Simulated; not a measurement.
Reactions of C$_{3}$H$_{9}$BSi, SMILES `C=C[SiH2]BC`.

Program: an electronic-structure code. Geometries: PBE0-D4/def2-TZVP. ΔE: electronic, gas phase. CBS: MP2 limit from def2 TZ/QZ plus the TZ coupled-cluster correction, frozen cores. This one scheme is used for every species. Functionals use def2-TZVPP. Elements past krypton have def2 core potentials. For Ge, Sn outer-core shells are correlated without core-valence functions, which leaves a few kJ/mol of doubt a bond. Scalar relativity is left out up to krypton. One conformer a species, not always the lowest.

| reaction | CCSD(T)/CBS(def2) (eV) |
| --- | --- |
| `C=C[SiH2]BC` → `CC1([SiH3])BC1` | 0.42 |
| `C=C[SiH2]BC` → `C=CBC[SiH3]` | -0.59 |
| `C=C[SiH2]BC` + `[AlH3]` → `CB[SiH2][AlH2]` + `C=C` | ? |
| `C=C[SiH2]BC` + `[AlH2][SiH3]` → `CB[SiH2][SiH2][AlH2]` + `C=C` | -0.27 |
| `C=C[SiH2]BC` + `[NH2][Ge]([OH])([F])[Cl]` → `C=C[SiH2]BF` + `[CH3][Ge]([NH2])([OH])[Cl]` | -0.68 |
| `C=C[SiH2]BC` + `C1[SiH2][SiH2]1` → `CB[SiH]1C[SiH2]1` + `C=C[SiH3]` | -0.60 |
| `C=C[SiH2]BC` + H₂ → `CB[SiH3]` + `C=C` | ? |
| `C=C[SiH2]BC` + `C[SiH2][AlH][SnH3]` → `C=C[SiH2][SnH3]` + `C[BH][AlH][SiH2]C` | 0.34 |
| `C=C[SiH2]BC` + CH₃OH → `CB[SiH2]OC` + `C=C` | ? |
| `C=C[SiH2]BC` + `O[SiH2]F` → `CBO[SiH2]F` + `C=C[SiH3]` | -1.66 |

**Question.** Fill in the missing values. (Best estimate.)

**Answer.** The program gave: `C=C[SiH2]BC` + `[AlH3]` → `CB[SiH2][AlH2]` + `C=C`: -0.23 eV; `C=C[SiH2]BC` + H₂ → `CB[SiH3]` + `C=C`: -0.22 eV; `C=C[SiH2]BC` + CH₃OH → `CB[SiH2]OC` + `C=C`: -0.87 eV.

Largest T1 diagnostic: 0.014, for `CB[SiH2][AlH2]`.

Wall times of runs on species here (2 to 15 atoms): PBE0-D4/def2-TZVPP single point (23 runs), 0.05 to 6.5 s each on 2 to 4 threads; CCSD(T)/def2-TZVPP single point (23 runs), 0.1 s to 22 min each on 2 to 4 threads, plus one NVIDIA H100 GPU for one of the runs. They ran on various AMD EPYC, Arm Neoverse and Intel Xeon processors (where recorded). Some hosts and some GPUs were shared, and the program was a development build.
